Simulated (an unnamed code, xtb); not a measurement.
## Two isomers of C4H13BFN

We compare a, `CCCC[B@H-]([NH3+])F`, a singlet, with b, `CC(C)[N@H+](C)[BH2-]F`, a singlet. Both are isolated molecules in the gas phase, relaxed with B3LYP-D3(BJ)/def2-SVP; each stands in its lowest conformer found.

a (Å):

```
atom    x (Å)    y (Å)    z (Å)
   C  -1.8201   1.7099  -1.6711
   C  -0.7517   0.6589  -1.3694
   C  -0.4161   0.5054   0.1200
   C  -1.5648   0.0120   1.0106
   B  -1.1542  -0.3252   2.5300
   F  -0.0365  -1.1660   2.6510
   N  -0.5844   1.0994   3.2216
   H  -1.5205   2.7022  -1.2907
   H  -2.7848   1.4550  -1.2050
   H  -1.9930   1.8098  -2.7546
   H   0.1698   0.9111  -1.9240
   H  -1.0817  -0.3211  -1.7591
   H  -0.0428   1.4876   0.4829
   H   0.4335  -0.1912   0.2230
   H  -2.4073   0.7299   0.9889
   H  -1.9744  -0.9194   0.5760
   H  -2.0847  -0.6424   3.2703
   H  -0.2351   0.9034   4.1624
   H  -1.3159   1.8103   3.2867
   H   0.1887   1.4789   2.6675
```

b (Å):

```xyz
20

C    -2.2810   -0.7404    1.1691
C    -1.5295    0.4166    0.5140
C    -1.3240    1.5936    1.4604
C     0.8375   -0.3856    0.8673
B     0.3421    0.9667   -1.2856
F    -0.7578    1.1654   -2.1289
N    -0.2311   -0.0480   -0.0921
H    -1.7608   -1.1239    2.0615
H    -3.2770   -0.4014    1.4914
H    -2.4290   -1.5774    0.4666
H    -2.1005    0.7658   -0.3577
H    -0.7322    2.3856    0.9824
H    -2.3044    2.0124    1.7313
H    -0.8251    1.2906    2.3946
H    -0.4555   -0.8977   -0.6165
H     1.6682   -0.8378    0.3110
H     1.2037    0.5347    1.3373
H     0.4876   -1.0831    1.6419
H     1.2375    0.2993   -1.7985
H     0.7241    1.9791   -0.7094
```

Quicker runs give these differences E(b) − E(a): GFN2-xTB −0.534 eV; HF/STO-3G +0.296 eV (at GFN2-xTB geometries); r2SCAN-D4/def2-SVP +0.595 eV (at GFN2-xTB geometries).

Question: Estimate E(b) − E(a) at the level CCSD(T)/def2-SVP + ΔMP2/def2-TZVPP.

Answer: Calculated at CCSD(T)/def2-SVP + ΔMP2/def2-TZVPP: E(b) − E(a) = +0.543 eV, so structure a lies lower.

How the difference moves with the method:

| level | geometry | E(b) − E(a) (eV) | departure from the last row (eV) | job, with rough time for the two |
| --- | --- | --- | --- | --- |
| GFN2-xTB | GFN2-xTB | −0.534 | −1.077 | optimisation |
| HF/STO-3G | GFN2-xTB | +0.296 | −0.247 | single point, 0.46 s |
| r2SCAN-D4/def2-SVP | GFN2-xTB | +0.595 | +0.052 | single point, 5.1 s |
| B3LYP-D3(BJ)/def2-SVP | B3LYP-D3(BJ)/def2-SVP | +0.513 | −0.030 | optimisation, 65 s |
| HF/def2-SVP | B3LYP-D3(BJ)/def2-SVP | +0.626 | +0.083 | part of the CCSD(T) run |
| MP2/def2-SVP | B3LYP-D3(BJ)/def2-SVP | +0.577 | +0.034 | part of the CCSD(T) run |
| CCSD(T)/def2-SVP | B3LYP-D3(BJ)/def2-SVP | +0.534 | −0.009 | single point |
| CCSD(T)/def2-SVP + ΔMP2/def2-TZVPP | B3LYP-D3(BJ)/def2-SVP | +0.543 |  | single point, 2.7 min |

As drawn, b has 2 C–N, 1 C–H, 1 B–H in place of 1 C–C, 1 C–B, 2 N–H.

GFN2-xTB puts the two in the other order. The largest departure from CCSD(T)/def2-SVP + ΔMP2/def2-TZVPP is that of GFN2-xTB, 1.077 eV. The last row adds to CCSD(T) the change of the MP2 difference between the two basis sets, here +0.009 eV.

With thermal terms from frequencies at re-optimised GFN2-xTB minima (ideal gas, soft modes damped towards free rotors, one conformer each, 298.15 K, 1 atm): on the last row, ΔE + ΔZPE = +0.533, ΔH = +0.516, ΔG = +0.571 eV.

The correlated steps freeze 7 core orbitals. Programs: unnamed code, xtb 6.7.1; the last row on 4 threads of Arm Neoverse V1 on a shared host.
